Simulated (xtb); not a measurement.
xtb input:

```bash
xtb mol.xyz --gfn 2 --sp --chrg -1 --uhf 0
```
mol.xyz:
```
4

Sn     0.00131455    -0.00152662     0.05631125
H     -1.50929496    -0.22596275    -0.91061453
H      0.93871414    -1.13670721    -0.99245238
H      0.50485334     1.43900107    -0.91249563
```

Question: Predict the final energy.

Answer: -3.83104 Eh (GFN2-xTB).
